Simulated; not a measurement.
Db XIII, 93 electrons, occupied as [Rn] 5f7.

All-electron calculation, scalar-relativistic Kohn-Sham, BLYP, spin-polarised, spherical densities, finite nucleus; open shells are filled with parallel spins first (spin-orbit coupling, left out, can overturn this in heavy ions); Fermi nuclear charge, rms radius 5.96 fm (estimated from 0.836 A^(1/3) + 0.57 fm). Program: a radial shooting solver on a logarithmic mesh with Libxc functionals.

Energy parts (eV):
| part | energy |
|---|---|
| total | -1072285.67 |
| kinetic | 1350060.59 |
| electron-nucleus | -2774024.43 |
| Hartree | 367872.49 |
| exchange-correlation | -16194.32 |

Orbitals (lengths in bohr, moments of r in powers of bohr):
orbital  occ.  eigenvalue (eV)   <1/r>      <r>       <r^4>
1s up       1        -161876.0   159.7  0.01105   9.316e-08
1s down     1        -161876.0   159.7  0.01105   9.316e-08
2s up       1        -32140.49   37.73  0.04635  0.00001185
2s down     1        -32140.42   37.73  0.04635  0.00001185
2p up       3        -25244.17   28.72  0.04521  0.00001275
2p down     3        -25244.09   28.72  0.04520  0.00001275
3s up       1        -8627.405   13.66   0.1202   0.0004178
3s down     1        -8625.674   13.66   0.1202   0.0004177
3p up       3        -6767.136   11.20   0.1279   0.0005654
3p down     3        -6765.250   11.20   0.1278   0.0005652
3d up       5        -5476.365   10.19   0.1173   0.0004476
3d down     5        -5474.849   10.19   0.1173   0.0004474
4s up       1        -2538.178   5.995   0.2571    0.007926
4s down     1        -2537.086   5.993   0.2571    0.007926
4p up       3        -1933.569   5.043   0.2833     0.01201
4p down     3        -1932.668   5.043   0.2833     0.01199
4d up       5        -1441.626   4.536   0.2924     0.01463
4d down     5        -1440.594   4.537   0.2923     0.01459
4f up       7        -961.5895   4.194   0.2800     0.01398
4f down     7        -959.9401   4.194   0.2799     0.01392
5s up       1        -786.0817   2.820   0.5127      0.1192
5s down     1        -781.1641   2.830   0.5115      0.1183
5p up       3        -586.6649   2.377   0.5822      0.2018
5p down     3        -580.6632   2.384   0.5811      0.2008
5d up       5        -409.8535   2.044   0.6545      0.3382
5d down     5        -403.4284   2.047   0.6543      0.3396
5f up       7        -242.2694   1.663   0.7735      0.7373
5f down     0        -236.1067   1.656   0.7783      0.7657
6s up       1        -286.4441   1.356    1.006       1.714
6s down     1        -282.1256   1.342    1.014       1.764
6p up       3        -224.4696   1.133    1.173       3.172
6p down     3        -221.4807   1.119    1.183       3.281
6d up       0        -167.0562  0.9359    1.397       6.488
6d down     0        -165.2009  0.9242    1.410       6.735
7s up       0        -144.4009  0.7291    1.828       17.91
7s down     0        -143.3199  0.7247    1.839       18.36

The highest occupied level is 6p down at -221.48 eV. The configuration is held as typed, so some empty levels lie below it. Spin moment in Bohr magnetons: 7. The density falls to 0.001 e/bohr^3 at r = 2.43 bohr. The electron density at the nucleus is 2.138e+07 e/bohr^3 (large components only). Summed over all electrons, <r^2> = 27.27 bohr^2, which gives a Langevin (diamagnetic) susceptibility term of -21.6 x 10^-6 cm^3/mol.

Run time: the run behind this needed 0.32 s (wall time) on one thread (processor not recorded).
